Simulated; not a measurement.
The americium ion Am80+, configuration [Ne] 3s2 3p3.

Calculated with a radial shooting solver on a logarithmic mesh with Libxc functionals: scalar-relativistic Kohn-Sham, BLYP, spin-polarised, spherical densities, finite nucleus; open shells are filled with parallel spins first (spin-orbit coupling, left out, can overturn this in heavy ions); Fermi nuclear charge, rms radius 5.9048 fm.

Energy parts (eV):
part                       energy
total                  -591526.16
kinetic                 741567.69
electron-nucleus      -1371727.59
Hartree                  44813.59
exchange-correlation     -6179.84

Orbitals (lengths in bohr, moments of r in powers of bohr; r(max) is where P^2 peaks; r(90%) holds 90 % of the orbital's charge):
\begin{tabular}{lrrrrrr}
orbital & occ. & eigenvalue (eV) & r(max) & r(90%) & <r^4> & <r^2> \\ \hline
1s up & 1 & -133076.3 & 0.007662 & 0.0242 & 1.646e-07 & 0.0002387 \\
1s down & 1 & -133060.2 & 0.007662 & 0.0242 & 1.645e-07 & 0.0002387 \\
2s up & 1 & -31114.68 & 0.04574 & 0.0845 & 0.00002120 & 0.003485 \\
2s down & 1 & -31102.94 & 0.04575 & 0.0845 & 0.00002117 & 0.003482 \\
2p up & 3 & -26911.17 & 0.03933 & 0.0828 & 0.00001951 & 0.003141 \\
2p down & 3 & -26894.99 & 0.03935 & 0.0827 & 0.00001948 & 0.003139 \\
3s up & 1 & -12481.36 & 0.1252 & 0.193 & 0.0005892 & 0.01999 \\
3s down & 1 & -12431.58 & 0.1251 & 0.193 & 0.0005915 & 0.02002 \\
3p up & 3 & -11274.00 & 0.1268 & 0.199 & 0.0006603 & 0.02085 \\
3p down & 0 & -11224.80 & 0.1268 & 0.199 & 0.0006640 & 0.02089 \\
3d up & 0 & -10482.94 & 0.1017 & 0.182 & 0.0004490 & 0.01652 \\
3d down & 0 & -10441.81 & 0.1014 & 0.182 & 0.0004495 & 0.01650 \\
4s up & 0 & -6603.847 & 0.2507 & 0.352 & 0.006734 & 0.06988 \\
4s down & 0 & -6602.616 & 0.2518 & 0.355 & 0.006955 & 0.07101 \\
\end{tabular}

The highest occupied level is 3p up at -11274.0 eV. Summed over all electrons, <r^2> = 0.1288 bohr^2, which gives a Langevin (diamagnetic) susceptibility term of -0.102 x 10^-6 cm^3/mol. The electron density at the nucleus is 8.728e+06 e/bohr^3 (large components only).

Run time: the calculation behind this took 0.17 s of wall time on one thread (processor not recorded).
